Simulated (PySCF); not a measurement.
Isomers of CH14N2OSi4, one GFN2-xTB conformer each. Single-point energies are computed at PBE0/pcSseg-1 (PySCF, gas phase, no added dispersion term), electronic only.

```tsv
SMILES	GFN2-xTB relative energy (kJ/mol)
N[SiH2]O[SiH2]N([SiH3])C[SiH3]	90.9
C[SiH2][Si@](N)(O)N([SiH3])[SiH3]	226.3
CN[SiH2]O[SiH2]N([SiH3])[SiH3]	0.0
C[SiH2]N([SiH2]N)[SiH2]O[SiH3]	15.3
C[SiH2]N([SiH3])[Si@](N)(O)[SiH3]	228.6
```

Conformers: `[NH2:1][SiH2:2][O:3][SiH2:4][N:5]([SiH3:6])[CH2:7][SiH3:8]` with H–N1–Si2–O3 -71° and 71°, N1–Si2–O3–Si4 82°, Si2–O3–Si4–N5 -89°, O3–Si4–N5–Si6 -170°, Si4–N5–C7–Si8 77°; `[CH3:1][SiH2:2][Si@:3]([NH2:4])([OH:5])[N:6]([SiH3:7])[SiH3:8]` with C1–Si2–Si3–N4 30°, Si2–Si3–N4–H -55° and 79°, Si2–Si3–O5–H -178°, Si2–Si3–N6–Si7 106°; `[CH3:1][NH:2][SiH2:3][O:4][SiH2:5][N:6]([SiH3:7])[SiH3:8]` with C1–N2–Si3–O4 -177°, N2–Si3–O4–Si5 -150°, Si3–O4–Si5–N6 -177°, O4–Si5–N6–Si7 179°; `[CH3:1][SiH2:2][N:3]([SiH2:4][NH2:5])[SiH2:6][O:7][SiH3:8]` with C1–Si2–N3–Si4 64°, Si2–N3–Si4–N5 -126°, N3–Si4–N5–H -43° and -177°, Si2–N3–Si6–O7 -176°, N3–Si6–O7–Si8 90°; `[CH3:1][SiH2:2][N:3]([SiH3:4])[Si@:5]([NH2:6])([OH:7])[SiH3:8]` with C1–Si2–N3–Si4 92°, Si2–N3–Si5–N6 105°, N3–Si5–N6–H -177° and 49°, N3–Si5–O7–H 58°.

**Question.** What does PBE0/pcSseg-1 give for the same structures?

**Answer.** 
```csv
SMILES,PBE0/pcSseg-1 E (Eh),PBE0/pcSseg-1 (kJ/mol),GFN2-xTB (kJ/mol),point group
C[SiH2]N([SiH2]N)[SiH2]O[SiH3],-1388.58056,0.0,15.3,C1
C[SiH2]N([SiH3])[Si@](N)(O)[SiH3],-1388.55185,75.4,228.6,C1
CN[SiH2]O[SiH2]N([SiH3])[SiH3],-1388.55157,76.1,0.0,C1
C[SiH2][Si@](N)(O)N([SiH3])[SiH3],-1388.54922,82.3,226.3,C1
N[SiH2]O[SiH2]N([SiH3])C[SiH3],-1388.53069,130.9,90.9,C1
```

GFN2-xTB puts CN[SiH2]O[SiH2]N([SiH3])[SiH3] lowest instead; measured from each level's own lowest isomer, the values differ by up to 153.2 kJ/mol (C[SiH2]N([SiH3])[Si@](N)(O)[SiH3]: 228.6 against 75.4). Neighbours about 10 kJ/mol apart or less (C[SiH2]N([SiH3])[Si@](N)(O)[SiH3] and CN[SiH2]O[SiH2]N([SiH3])[SiH3]; CN[SiH2]O[SiH2]N([SiH3])[SiH3] and C[SiH2][Si@](N)(O)N([SiH3])[SiH3]) can change places with a better method, another conformer or zero-point energy.

**Question.** Which frontier levels, dipoles and rotational constants go with these structures?

**Answer.** 
```csv
SMILES,"HOMO (eV, PBE0/pcSseg-1)",LUMO (eV),dipole (D),"A, B, C (MHz)"
C[SiH2]N([SiH2]N)[SiH2]O[SiH3],-7.30,0.04,0.98,"1735, 587.9, 490.7"
C[SiH2]N([SiH3])[Si@](N)(O)[SiH3],-7.29,0.02,2.26,"1266, 730.6, 610.9"
CN[SiH2]O[SiH2]N([SiH3])[SiH3],-6.78,0.07,1.18,"2284, 441.1, 383.3"
C[SiH2][Si@](N)(O)N([SiH3])[SiH3],-7.17,0.08,1.88,"1343, 650.4, 588.3"
N[SiH2]O[SiH2]N([SiH3])C[SiH3],-6.62,0.31,1.43,"1407, 641.1, 487.0"
```

Timing: 5 timed runs behind this (PBE0/pcSseg-1 NMR shielding; inputs of 22 atoms) took 37 to 46 s of wall time each (median 39 s), on one thread of Intel Xeon 6975P-C. The hosts were shared with other jobs.
